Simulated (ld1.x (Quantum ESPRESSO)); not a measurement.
**silver (Ag): TM pseudisation with LDA (PZ), fully relativistic reference atom.**

ld1.x (Quantum ESPRESSO) 7.5 input, shortened:

```
&input
   title='Ag', zed=47., rel=2, dft='PZ', iswitch=3,
   config='[Kr] 4d10 5s0.75 5p0.25', rel_dist='average'
 /
 &inputp
   pseudotype=2, tm=.true., lloc=1,
   nlcc=.true., rcore=0.65
 /
3
4S  1  0   2.00   0.00  1.65  1.65  0.0
4D  3  2  10.00   0.00  2.05  2.05  0.0
4P  2  1   6.00   0.00  1.20  1.20  0.0
 &test
   configts(1)='4s2 4p6 4d10 5s0.75 5p0.25'
 /
```

Open shells are filled in proportion to 2j + 1 (rel_dist='average').

Occupied shells without a wave of their own: 5p, 5s. They enter only through the test configuration that unscreens the potential, and ld1.x also counts them in the model core charge.

What the tests gave:

```
Largest excitation error : -1806 meV (all-electron minus pseudo) for 4s2 4p6 4d9 5s0 5p0, out of 7 test configurations
```

A Bessel basis up to 400 Ry misses an occupied level by 5.05 Ry, so cutoffs and ghosts were not judged. The potential misses its own reference levels by up to 3.5 eV, so it is not fit for use. ld1.x takes every shell without a wave as core, so the model core holds the 5p, 5s electrons as well and exchange and correlation see them twice. This cancels in the reference configuration, but the file is broken for other ones, and its errors say nothing about a proper core correction.

Generation and tests took about 1.5 s on one core of a shared server CPU.
